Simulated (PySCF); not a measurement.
The PySCF input:
```python
from pyscf import gto, scf, dft, tdscf

mol = gto.Mole()
mol.atom = '''
    B    -0.44058869   -0.54482261    0.06308651
    H    -0.34280044   -1.27040265    0.97817278
    H    -1.26725739   -0.70456626   -0.76518846
    O     0.42964833    0.45422062    0.02307270
    H     0.37581461    1.06531696   -0.71299851
'''
mol.basis = 'def2-svp'
mol.verbose = 4
mol.build()

mf = dft.RKS(mol)
mf.xc = 'lc_wpbe'
mf.kernel()
td = mf.TDA()
td.nstates = 5
td.kernel()
td.analyze()
```

### Question
What does this run give for the excitation energies found, dipole moment, lowest excitation energy found, number of basis functions, total energy?

### Answer

```yaml
excitation_energies_found: 6.69, 9.44, 9.64, 10.46, 10.65 eV
dipole_moment: 1.82 D
lowest_excitation_energy_found: 6.69 eV
number_of_basis_functions: 43
total_energy: -101.7629 Eh
```
